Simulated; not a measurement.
`[SiH3]C[AsH][SiH3]` + `CBS` → `CBS[SiH3]` + `C[AsH][SiH3]`  (ligand exchange at the Si–C bond)

Program: an electronic-structure code. Geometries: PBE0-D4/def2-TZVP. ΔE: electronic, gas phase. CBS: MP2 limit from def2 TZ/QZ plus the TZ coupled-cluster correction, frozen cores. DFT in def2-TZVPP. For As outer-core shells are correlated without core-valence functions, which leaves a few kJ/mol of doubt a bond. Scalar relativity is left out up to krypton. Each species was taken in one conformer, which may not be the lowest.

`[SiH3]C[AsH][SiH3]`:

Cartesian coordinates in Å:
```
Si -0.974 1.193 1.839
C -0.656 0.519 0.121
As 0.059 -1.335 0.193
Si 1.087 -1.294 -1.932
H -1.601 2.541 1.770
H -1.879 0.280 2.585
H 0.310 1.303 2.581
H -1.599 0.464 -0.431
H 0.016 1.183 -0.426
H 1.364 -0.975 0.896
H 1.990 -2.466 -2.083
H 1.863 -0.042 -2.148
H 0.019 -1.371 -2.965
```

`CBS`:

```xyz
8

C    -1.058    0.005    0.307
B     0.459   -0.213    0.028
S     1.323    0.893   -1.071
H    -1.219    0.131    1.384
H    -1.613   -0.901    0.036
H    -1.508    0.854   -0.211
H     1.071   -1.107    0.533
H     2.545    0.339   -1.005
```

`CBS[SiH3]`:

Cartesian coordinates in Å:
```
C -0.579 -1.971 0.848
B -0.344 -0.585 0.180
S 1.224 0.264 0.360
Si 0.796 2.027 -0.789
H -1.448 -1.913 1.515
H 0.269 -2.361 1.413
H -0.856 -2.704 0.080
H -1.209 -0.061 -0.465
H 0.474 1.664 -2.191
H 2.015 2.873 -0.759
H -0.342 2.768 -0.192
```

`C[AsH][SiH3]`:

Cartesian coordinates in Å:
```
C -0.828 -0.573 -1.281
As -0.815 1.045 -0.139
Si 1.137 0.487 1.064
H -1.792 -0.629 -1.786
H -0.660 -1.487 -0.714
H -0.048 -0.464 -2.035
H -1.714 0.481 0.956
H 2.309 0.664 0.164
H 1.124 -0.922 1.543
H 1.288 1.398 2.229
```

```csv
level,ΔE (kJ/mol)
PBE0,-53.1
SCS-MP2/def2-QZVPP,-51.3
```

**Question.** What does CCSD(T)/CBS give? (Estimate.)

**Answer.** The calculation gave: -49.9 kJ/mol. The listed levels differ from it by -3.2, -1.4 kJ/mol.

Largest T1 diagnostic among the species: 0.013.

In def2-TZVPP, CCSD(T) changes the Hartree–Fock value by +7.4 kJ/mol (the triples alone add +0.2 kJ/mol) and MP2 changes it by +4.8 kJ/mol.

CCSD(T)/CBS has its own doubt, a few kJ/mol and more with outer-core shells, so smaller differences from it don't rank the levels.

Wall-clock times of runs on species here (8 to 13 atoms): PBE0-D4/def2-TZVPP single point (4 runs), 1.9 to 6 s each; MP2/def2-QZVPP single point (4 runs), 12 to 43 s each; PBE0-D4/def2-TZVP relaxation (4 runs), 11 to 89 s each; PBE0-D4/def2-TZVP vibrational analysis (3 runs), 62 s to 3.4 min each; CCSD(T)/def2-TZVPP single point (4 runs), 24 s to 7.6 min each. They ran on 2 to 4 threads of Arm Neoverse V1 or Arm Neoverse V2 (where recorded). Some hosts were shared with other jobs. The program was a development build.
